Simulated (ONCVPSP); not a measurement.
# uranium (U): one change to an ONCV potential, before and after

| Quantity | Value |
| --- | --- |
| Element | U (Z = 92) |
| Generator | ONCVPSP 4.0.1 |
| Type | optimised norm-conserving Vanderbilt (ONCV) |
| Functional | PBE |
| Relativity | scalar-relativistic |
| Frozen core | [Xe] 4f14 5d10 |
| Valence charge | 14 |
| Reference configuration | 5f3 6s2 6p6 6d1 7s1 (charge +1) |
| Partial waves | 6s+7s: rc 2.80 bohr, ncon 4, nbas 7, qcut 3.3 1/bohr, 2 projectors; 6p: rc 2.75 bohr, ncon 5, nbas 9, qcut 4.3 1/bohr, 1 projector; 6d: rc 4.00 bohr, ncon 3, nbas 7, qcut 3.5 1/bohr, 1 projector; 5f: rc 2.00 bohr, ncon 4, nbas 8, qcut 9.2 1/bohr, 1 projector |
| Local potential | polynomial inside 1.50 bohr (lpopt 5, dvloc0 3 Ha) |
| Core correction | none |

All-electron outer shells of the reference configuration (PBE, scalar-relativistic, ld1.x):

```json
{"shell": "5d", "level (eV)": "-105.03", "outermost node (bohr)": "0.43", "outermost maximum (bohr)": "0.80"}
{"shell": "6s", "level (eV)": "-53.94", "outermost node (bohr)": "0.78", "outermost maximum (bohr)": "1.35"}
{"shell": "6p", "level (eV)": "-29.31", "outermost node (bohr)": "0.89", "outermost maximum (bohr)": "1.61"}
{"shell": "5f", "level (eV)": "-9.38", "outermost node (bohr)": "0.44", "outermost maximum (bohr)": "1.05"}
{"shell": "7s", "level (eV)": "-9.29", "outermost node (bohr)": "1.74", "outermost maximum (bohr)": "3.33"}
{"shell": "6d", "level (eV)": "-7.87", "outermost node (bohr)": "1.07", "outermost maximum (bohr)": "2.35"}
```

Change: d: nproj 3.

Cutoffs: the cutoffs (Ha) at which the residual kinetic energy of the hardest occupied pseudo-wave falls to 1 and 0.1 mHa per electron; they do not see the model core or the augmentation charge, which bear on the density cutoff. Errors are all-electron minus pseudo energies relative to the spin-unpolarised reference configuration.

Question: What does the change do?

Answer: The potential gets neither clearly harder nor softer (31 Ha and 35 Ha → 31 Ha and 35 Ha); of the 4 tests that both files solve, the error grows in 2 and shrinks in 0 by more than 15 % and 0.3 meV (median size 20.9 → 35.4 meV); neither file shows a bound ghost.

```csv
quantity,base,changed
"cutoff, loose",31 Ha,31 Ha
"cutoff, tight",35 Ha,35 Ha
bound ghosts,none,none
GHOST(+) flags under 300 eV,s at 10.4 eV,"s at 10.4 eV, d at 258.7 eV"
"error for 5f3 6s2 6p6 6d1 7s2, meV [ΔE -6.71 eV]",+2.4,-15
"error for 5f3 6s2 6p6 6d1 7s0, meV [ΔE 12.05 eV]",-9.7,-39
"error for 5f3 6s2 6p6 6d0 7s0, meV [ΔE 30.19 eV]",+32,+32
"error for 5f3 6s2 6p6 6d0 7s2 7p1, meV [ΔE -5.11 eV]",+166,+166
s: phases at 2.84 bohr within 0.05 rad from the reference energy up to (Ha; the scan ends near 5),0.3,0.3
p: phases at 2.79 bohr within 0.05 rad from the reference energy up to (Ha; the scan ends near 5),-0.3,-0.3
d: phases at 4.07 bohr within 0.05 rad from the reference energy up to (Ha; the scan ends near 5),0.2,-0.2
f: phases at 2.03 bohr within 0.05 rad from the reference energy up to (Ha; the scan ends near 5),1.0,1.0
```

The phases are scanned on a grid, which can step over a narrow ghost, so a range of agreement may be shorter than given.

Time and hardware: of two timed runs behind this, the shorter needed 4.1 s of wall time and the longer 5.2 s, on one thread (processor not recorded).
